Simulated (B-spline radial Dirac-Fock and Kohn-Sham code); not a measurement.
# Ionisation energies of bohrium ions, computed and tabulated

The computed values come from a radial finite-basis atomic code: ΔSCF Dirac-Fock with Breit, self-energy and vacuum polarisation, finite nucleus, configuration average. Each value is the difference of the configuration-average energies of two neighbouring ions in their tabulated ground configurations. Correlation energy is missing from these numbers. NIST's values refer to the lowest levels; many for high charge states are themselves semi-empirical or theoretical. Where a p, d or f shell is open in either ion the computed value averages over both j values and all terms, while the table refers to the lowest levels; that difference holds spin-orbit splitting (largest in heavy or highly charged ions), term energies where several electrons share open shells, and correlation, and it can reach 10 % or more.

| ion | configuration | computed (eV) | NIST (eV) | kind | NIST − computed (eV) |
| --- | --- | --- | --- | --- | --- |
| Bh | [Rn] 5f14 6d5 7s2 | 7.17 | 7.7 ± 0.5 | semi-empirical | +0.53 |
| Bh⁺ | [Rn] 5f14 6d4 7s2 | 16.69 | 17.5 ± 0.5 | semi-empirical | +0.81 |
| Bh²⁺ | [Rn] 5f14 6d4 7s1 | 25.18 | 26.7 ± 0.5 | semi-empirical | +1.52 |
| Bh³⁺ | [Rn] 5f14 6d4 | 34.98 | 37.3 ± 0.5 | semi-empirical | +2.32 |
| Bh⁴⁺ | [Rn] 5f14 6d3 | 46.84 | 49 ± 0.5 | semi-empirical | +2.16 |
| Bh⁵⁺ | [Rn] 5f14 6d2 | 59.38 | 62.1 ± 0.5 | semi-empirical | +2.72 |
| Bh⁶⁺ | [Rn] 5f14 6d1 | 72.53 | 74.9 ± 0.5 | semi-empirical | +2.37 |
| Bh²⁹⁺ | [Xe] 4f14 5d10 | 944.7 | 934 ± 4 | theoretical | -10.73 |
| Bh³⁰⁺ | [Xe] 4f14 5d9 | 982.8 | 969 ± 4 | theoretical | -13.84 |
| Bh³¹⁺ | [Xe] 4f14 5d8 | 1021.3 | 1008 ± 4 | theoretical | -13.34 |
| Bh³²⁺ | [Xe] 4f14 5d7 | 1060.2 | 1049 ± 4 | theoretical | -11.22 |
| Bh³³⁺ | [Xe] 4f14 5d6 | 1099.5 | 1088 ± 5 | theoretical | -11.48 |
